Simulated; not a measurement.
Trial structure: [H11Si5]+ (intended: bonds 11 H–Si, 4 Si–Si), bond Si5-H15 stretched by 0.5 A.

```xyz
16

Si    -1.1279     0.0054     2.0248
Si     0.0270     0.0101    -0.0046
Si    -0.0362     2.3160    -0.6837
Si    -1.2360    -1.4011    -1.4941
Si     2.2211    -0.8153     0.5377
H     -0.8077     0.6819     3.2915
H     -2.3792    -0.6583     2.4190
H      0.6060     3.1548     0.3234
H      0.6524     2.4218    -1.9652
H     -1.4412     2.6987    -0.8168
H     -0.4462    -1.5798    -2.7073
H     -1.5002    -2.6868    -0.8566
H     -2.5007    -0.7388    -1.8058
H      2.3619    -0.8777     1.9923
H      2.3892    -2.6133    -0.2224
H      3.2176     0.0827    -0.0325
```
Charge +1, spin multiplicity 1.

Calculation: PBE0/def2-TZVP, restricted.

After 38 energy evaluations the energy has fallen by 47.1 kcal/mol and it rearranges. Against the start: No longer counted as bonds: Si2–Si3 (2.40 → 2.67 Å). Newly counted as bonds: Si1–Si3 (3.72 → 2.31 Å), Si2–H9 (3.17 → 1.69 Å), Si5–H15 (1.96 → 1.48 Å). The end point (Cs): minimum.

Final geometry:
Bonds (Å): Si1–Si2 2.337, Si1–Si3 2.310, Si1–H6 1.476, Si1–H7 1.476, Si2–Si4 2.362, Si2–Si5 2.362, Si2–H9 1.687, Si3–H8 1.478, Si3–H9 1.670, Si3–H10 1.478, Si4–H11 1.480, Si4–H12 1.481, Si4–H13 1.482, Si5–H14 1.482, Si5–H15 1.481, Si5–H16 1.480; angles (°): Si2–Si1–Si3 70.2, Si2–Si1–H6 115.6, Si2–Si1–H7 115.6, Si3–Si1–H6 114.3, Si3–Si1–H7 114.3, H6–Si1–H7 117.9, Si1–Si2–Si4 116.4, Si1–Si2–Si5 116.4, Si1–Si2–H9 91.5, Si4–Si2–Si5 124.8, Si4–Si2–H9 96.7, Si5–Si2–H9 96.7, Si1–Si3–H8 120.8, Si1–Si3–H9 92.9, Si1–Si3–H10 120.8, H8–Si3–H9 95.9, H8–Si3–H10 116.3, H9–Si3–H10 95.9, Si2–Si4–H11 107.8, Si2–Si4–H12 104.5, Si2–Si4–H13 106.6, H11–Si4–H12 112.7, H11–Si4–H13 112.5, H12–Si4–H13 112.1, Si2–Si5–H14 106.6, Si2–Si5–H15 104.4, Si2–Si5–H16 107.8, H14–Si5–H15 112.1, H14–Si5–H16 112.5, H15–Si5–H16 112.7, Si2–H9–Si3 105.4.

Another start of this set ends 0.43 kcal/mol lower at this level (bonds 12 H–Si, 5 Si–Si; Cs). Bonds are judged by distance (1.2 times the sum of covalent radii, 1.32 for bridging hydrogen, 1.5 where pieces are held stiffly; atoms across a flat four-ring of two O, N, S or halogen bridges, and doubly bridged s-block atoms, are not joined).
